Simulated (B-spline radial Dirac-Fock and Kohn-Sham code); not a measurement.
X-ray scattering factor of Kr³²⁺

System: Kr³²⁺, configuration 1s2 2s2.

Input file task.json (cfg lists n, l and occupation; rrms is the nuclear radius in fm):

```json
{"items": [{
  "Z": 36,
  "q": 32,
  "cfg": [[1, 0, 2], [2, 0, 2]],
  "A": 84,
  "rrms": 4.1884,
  "do": ["scatter"],
  "s": [0.0, 0.08, 0.1, 0.12, 0.15, 0.18, 0.22, 0.28, 0.34, 0.42, 0.51, 0.63, 0.77, 0.95, 1.16, 1.43, 1.75, 2.15, 2.64, 3.24, 3.98, 4.89, 6.0],
  "pz": [0, 0.1, 0.2, 0.3, 0.4, 0.5, 0.6, 0.8, 1.0, 1.2, 1.4, 1.6, 1.8, 2.0, 2.5, 3.0, 4.0, 5.0, 7.0, 10.0, 15.0, 20.0, 30.0, 40.0, 60.0, 100.0],
  "hv_scatter": [2000, 17479.3, 30000, 50000, 100000, 200000, 500000, 1000000]
}]}
```

Launch: `python xray_run.py task.json out`

Method: Dirac-Fock orbitals of the configuration average with a finite nucleus. Computed with a radial atomic solver. f₀ is the Fourier transform of the spherical electron density, S the Waller-Hartree incoherent function, and s = sin θ/λ. The electron scattering factor follows from the Mott-Bethe formula f_e = 0.023934 Å⁻¹·(Z − f₀)/s².

| s (Å⁻¹) | f₀ | S | f_e (Å) |
| --- | --- | --- | --- |
| 0 | 4.000 | 0.000 | – |
| 0.08 | 3.997 | 0.007 | 119.683 |
| 0.1 | 3.995 | 0.011 | 76.602 |
| 0.12 | 3.992 | 0.015 | 53.199 |
| 0.15 | 3.988 | 0.024 | 34.052 |
| 0.18 | 3.983 | 0.034 | 23.651 |
| 0.22 | 3.974 | 0.051 | 15.837 |
| 0.28 | 3.959 | 0.082 | 9.782 |
| 0.34 | 3.939 | 0.120 | 6.638 |
| 0.42 | 3.908 | 0.180 | 4.354 |
| 0.51 | 3.866 | 0.260 | 2.957 |
| 0.63 | 3.798 | 0.385 | 1.942 |
| 0.77 | 3.706 | 0.551 | 1.304 |
| 0.95 | 3.567 | 0.783 | 0.860 |
| 1.16 | 3.385 | 1.064 | 0.580 |
| 1.43 | 3.132 | 1.409 | 0.385 |
| 1.75 | 2.827 | 1.756 | 0.259 |
| 2.15 | 2.471 | 2.076 | 0.174 |
| 2.64 | 2.108 | 2.325 | 0.116 |
| 3.24 | 1.789 | 2.517 | 0.078 |
| 3.98 | 1.548 | 2.707 | 0.052 |
| 4.89 | 1.373 | 2.935 | 0.035 |
| 6 | 1.213 | 3.193 | 0.023 |

f₀ starts at the number of electrons, 4, and has fallen to half at s ≈ 2.84 Å⁻¹. The sum of ⟨r²⟩ over the electrons is 0.07212 bohr². For an ion f_e diverges as s goes to zero, because of the net charge.
